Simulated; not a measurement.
Reactions of CH₅ClOSSi, SMILES `C[Si](O)(S)Cl`.

Gas-phase electronic energies from the program, PBE0-D4/def2-TZVP geometries. CCSD(T)/CBS is the MP2 limit (def2-TZVPP, def2-QZVPP) plus CCSD(T) − MP2 in def2-TZVPP, frozen cores. This one scheme is used for every species. DFT in def2-TZVPP. One conformer a species, not always the lowest. Close contacts that the SMILES don't draw, and that count in the energies: S···Al 2.50 Å in `C[Si](O)([AlH2])S`.

| reaction | ωB97X-V (kJ/mol) | CCSD(T)/CBS(def2) (kJ/mol) |
| --- | --- | --- |
| `C[Si](O)(S)Cl` + `[AlH3]` → `C[Si](O)([AlH2])S` + HCl | 110 | 107 |
| `C[Si](O)(S)Cl` + H–F → `C[Si](F)(S)Cl` + H₂O | -36 | -34 |
| `C[Si](O)(S)Cl` + `C=O` → `C[Si](S)(Cl)C=O` + H₂O | 125 | 122 |
| `C[Si](O)(S)Cl` + H₂ → `O[SiH](S)Cl` + CH₄ | -11 | -9 |
| `C[Si](O)(S)Cl` + H₂ → `C[SiH](O)S` + HCl | 91 | 92 |
| `C[Si](O)(S)Cl` + H₂ → `C[SiH](S)Cl` + H₂O | 92 | 91 |
| `C[Si](O)(S)Cl` + NH₃ → `C[Si](N)(S)Cl` + H₂O | 46 | 42 |
| `C[Si](O)(S)Cl` + CH₃OH → `CO[Si](C)(O)Cl` + H₂S | -53 | -51 |
| `C[Si](O)(S)Cl` + H₂ → `C[SiH](O)Cl` + H₂S | 48 | 51 |
| `C[Si](O)(S)Cl` → `CCl` + `O[Si]S` | 339 | 333 |

Largest T1 diagnostic: 0.015, for `C=O`.

Wall-clock times of runs on species here: MP2/def2-QZVPP single point (10 runs), 5.5 to 49 s each. They ran on 2 to 4 threads of various AMD EPYC, Arm Neoverse and Intel Xeon processors (where recorded), plus one NVIDIA H100 GPU for one of the runs. Some shared hosts and GPUs; development build.
